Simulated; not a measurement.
Md9+, 92 electrons, occupied as [Rn] 5f6. Calculated with a radial shooting solver on a logarithmic mesh with Libxc functionals: Dirac Kohn-Sham, BLYP, spin-unpolarised, spherical densities, finite nucleus; open shells fill j = l - 1/2 first; Fermi nuclear charge, rms radius 5.89 fm (estimated from 0.836 A^(1/3) + 0.57 fm).

Radial electron density D(r) = 4 pi r^2 rho(r):

r (bohr),D(r) (e/bohr)
0.002481,99.38
0.003336,125.0
0.004449,147.8
0.005981,163.3
0.007978,165.9
0.01073,156.1
0.01431,144.8
0.01923,149.4
0.02565,175.4
0.03449,199.3
0.046,187.9
0.06185,163.9
0.08249,181.3
0.1109,196.3
0.1491,147.4
0.1989,133.1
0.2674,146.8
0.3566,92.72
0.4794,55.29
0.6395,48.70
0.8597,30.13
1.147,17.00
1.542,6.949
2.056,1.270
2.765,0.06784
3.687,0.0008058

D(r) has 4 maxima, at r = 0.00731, 0.0365, 0.103, 0.251 bohr, and minima at 0.0157, 0.0644, 0.181 bohr, inside which lie 2.13, 10.78, 30.26 electrons.

Time and hardware: the calculation behind this took 0.18 s of wall time on one thread (processor not recorded).
